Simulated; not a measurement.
Cf3+, 95 electrons, occupied as [Rn] 5f8.5 7p0.5 (fractional occupations, a model configuration).

Calculated with a radial shooting solver on a logarithmic mesh with Libxc functionals: Dirac Kohn-Sham, LDA (Slater exchange, Perdew-Wang correlation), spin-unpolarised, spherical densities, point nucleus; open shells fill j = l - 1/2 first.

Energy parts (eV):
total: -900456.30
kinetic: 1149876.58
electron-nucleus: -2365731.15
Hartree: 329610.11
exchange-correlation: -14211.83

Orbitals (lengths in bohr, moments of r in powers of bohr; <r^-3> diverges for s and p1/2; r(max) is where P^2 peaks):
orbital,occ.,eigenvalue (eV),<r^-3>,r(max),<r^2>,<r>
1s1/2,2,-135388.8,-,0.007188,0.0002173,0.01237
2s1/2,2,-25937.94,-,0.04391,0.003168,0.05109
2p1/2,2,-25055.59,-,0.03074,0.002152,0.04100
2p3/2,4,-19787.83,44540,0.04051,0.003311,0.05210
3s1/2,2,-6700.985,-,0.1245,0.02057,0.1335
3p1/2,2,-6301.287,-,0.1148,0.01836,0.1250
3p3/2,4,-5067.375,11360,0.1340,0.02442,0.1449
3d3/2,4,-4452.975,2036,0.1025,0.01816,0.1244
3d5/2,6,-4212.491,1506,0.1075,0.01975,0.1301
4s1/2,2,-1791.967,-,0.2762,0.09418,0.2885
4p1/2,2,-1609.039,-,0.2716,0.09322,0.2859
4p3/2,4,-1276.890,3103,0.3083,0.1194,0.3242
4d3/2,4,-991.6165,529.6,0.2950,0.1168,0.3184
4d5/2,6,-932.0986,380.1,0.3052,0.1248,0.3295
4f5/2,6,-555.9008,97.59,0.2554,0.1142,0.3132
4f7/2,8,-539.5841,90.52,0.2598,0.1180,0.3185
5s1/2,2,-434.4841,-,0.5638,0.3880,0.5889
5p1/2,2,-360.0617,-,0.5765,0.4155,0.6080
5p3/2,4,-274.9902,790.5,0.6502,0.5329,0.6889
5d3/2,4,-167.0092,115.0,0.6909,0.6491,0.7560
5d5/2,6,-154.3476,81.03,0.7143,0.6974,0.7836
6s1/2,2,-87.8586,-,1.179,1.834,1.282
6p1/2,2,-65.3224,-,1.274,2.245,1.415
6p3/2,4,-50.9717,126.9,1.474,3.043,1.648
5f5/2,6,-37.2195,11.23,0.8560,1.443,1.096
5f7/2,2.5,-35.4338,10.13,0.8730,1.525,1.125
7p1/2,0.5,-20.1296,-,3.119,12.74,3.387
7p3/2,0,-17.6404,23.64,3.558,16.05,3.804

The highest occupied level is 7p1/2 at -20.130 eV. Summed over all electrons, <r^2> = 53.78 bohr^2, which gives a Langevin (diamagnetic) susceptibility term of -42.6 x 10^-6 cm^3/mol. The density falls to 0.001 e/bohr^3 at r = 3.87 bohr.

The run behind this took 0.2 s (wall time) on one thread (processor not recorded).
